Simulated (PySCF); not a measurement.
Run record: geometry optimisation, cis-Hf(NCMe)2F4 (`CC#[N]->[Hf]([F])([F])([F])([F])<-[N]#CC`).

Method: PBE0-D3(BJ)/def2-SVP geometry optimisation, gas phase, def2 core potentials past Kr (PySCF 2.14.0). Start geometry: GFN2-xTB. A driver script takes a list of jobs; this job's settings line and coordinates (Å) are shown.

Input:
```
{"job": {"xc": "PBE0", "basis": "def2-SVP", "d3": "d3bj", "grid": 1, "maxiter": 30, "shake": 0.03, "kind": "geom"}, "charge": 0, "multiplicity": 1}
Hf    -0.347450    -0.039440    -0.378330
N     -0.306080     0.139630     1.861310
C     -1.389320     0.037150     2.318830
C     -2.507980    -0.088060     2.943630
H     -3.361130    -0.119860     2.124160
H     -2.808200     0.756360     3.618450
H     -2.628330    -1.040850     3.503370
F     -0.184130    -0.060950    -2.274450
N      1.848030     0.065860    -0.258420
C      2.319380     0.030760    -1.333260
C      2.901600     0.019300    -2.627300
H      2.141280     0.005050    -3.371660
H      3.468720    -0.826320    -2.794640
H      3.474320     0.937010    -2.774630
F     -2.291130     0.006560    -0.187240
F     -0.183570     1.926240    -0.256750
F     -0.174540    -1.749030    -0.052820
```

Output:
```
step   0  E = -711.99120656  max force = 0.187084
step   1  E = -712.05318073  max force = 0.064212
step   2  E = -712.06339070  max force = 0.016756
step   3  E = -712.06633451  max force = 0.007560
step   4  E = -712.06784508  max force = 0.009992
step   5  E = -712.06871893  max force = 0.007526
step   6  E = -712.06923828  max force = 0.003491
step   7  E = -712.06949699  max force = 0.004046
step   8  E = -712.06988881  max force = 0.005784
step   9  E = -712.07071382  max force = 0.009903
step  10  E = -712.07186318  max force = 0.014951
step  11  E = -712.07283801  max force = 0.003612
step  12  E = -712.07319521  max force = 0.003296
step  13  E = -712.07343848  max force = 0.005929
step  14  E = -712.07466077  max force = 0.006719
step  15  E = -712.07514823  max force = 0.004569
step  16  E = -712.07607022  max force = 0.003427
step  17  E = -712.07624284  max force = 0.004278
step  18  E = -712.07652549  max force = 0.003218
step  19  E = -712.07672648  max force = 0.000552
step  20  E = -712.07677652  max force = 0.000405
step  21  E = -712.07678762  max force = 0.000137
optimisation converged
```

Energies in Eh; «max force» is the largest Cartesian gradient component in Eh/bohr.

**Question.** Give the first gradient maximum in eV/Å.

**Answer.** With 1 Eh/bohr = 51.422 eV/Å, 9.620 eV/Å.

**Question.** How much energy does the optimisation release, in kcal/mol?

**Answer.** E(step 0) − E(last step) = 0.085581 Eh, which is 53.7 kcal/mol.

Summary of the converged run: final energy -712.07679 Eh after 21 steps; dipole 8.92 D.

**Question.** Give the final coordinates.

**Answer.** 1.122 Å rms from the input after alignment:
```
atom  x, y, z in Å
Hf1   -1.1941    0.0074   -1.1983
N2    -1.4681   -0.0185    1.2400
C3    -1.8193   -0.0332    2.3368
C4    -2.2780   -0.0528    3.7089
H5    -3.3773   -0.0497    3.7265
H6    -1.9077    0.8343    4.2417
H7    -1.9134   -0.9586    4.2136
F8    -1.0894    0.0240   -3.1205
N9     1.2451    0.0092   -1.4654
C10    2.3470    0.0230   -1.8002
C11    3.7261    0.0452   -2.2383
H12    3.7597    0.0809   -3.3367
H13    4.2454   -0.8596   -1.8921
H14    4.2334    0.9327   -1.8346
F15   -3.1162    0.0116   -1.0908
F16   -0.7058    1.8234   -0.6993
F17   -0.7160   -1.8198   -0.7312
```

On one thread of an Arm Neoverse V2, shared host with 96 logical CPUs at a one-minute load of 45, this took 11 min of wall time and 1.0 GiB of memory at its peak.
Labels such as C1 count atoms from 1, the log's own numbers from 0.
